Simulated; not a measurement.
Two isomers of C2H7NSi2: A = `NC1=C[SiH]1[SiH3]`, B = `C[SiH2][SiH]1C=N1`.

Isolated molecules relaxed with PBE0-D4/def2-TZVP; ΔE leaves out vibrations. CCSD(T)/CBS is the MP2 limit (def2-TZVPP, def2-QZVPP) plus CCSD(T) − MP2 in def2-TZVPP, frozen cores. Functionals use def2-TZVPP. B3LYP here is the variant with VWN-RPA as its local correlation; programs differ in this. One conformer a species, not always the lowest.

Question: Which isomer does CCSD(T)/CBS put lower? Give the gap. (An estimate is asked.)

Answer: the program gave: B, by 54.5 kJ/mol.

Question: Give E(B) − E(A) in kJ/mol with B2PLYP, PBE-D4, B3LYP, PBE0-D4, r2SCAN-D4, B3LYP-D4, HF/def2-TZVPP. (An estimate is asked.)

Answer: the program gave: B2PLYP -50.9, PBE-D4 -39.7, B3LYP -45.8, PBE0-D4 -36.1, r2SCAN-D4 -44.6, B3LYP-D4 -45.2, HF/def2-TZVPP -46.6. None reverses the order clearly.

Largest T1 diagnostic: 0.016.

In def2-TZVPP, CCSD(T) changes the Hartree–Fock value by −11.0 kJ/mol (the triples alone add −2.8 kJ/mol) and MP2 changes it by −6.2 kJ/mol. From PBE to PBE0 (25 % exact exchange), in def2-TZVPP and without D4, E(B) − E(A) moves by +3.6 kJ/mol.

Wall times of runs on species here (12 atoms): PBE-D4/def2-TZVPP single point (2 runs), 2.4 to 2.9 s each; CCSD(T)/def2-TZVPP single point (2 runs), 2.3 to 2.6 min each. They ran on 4 threads of Arm Neoverse V1 or Arm Neoverse V2. The hosts were shared, and the program was a development build.
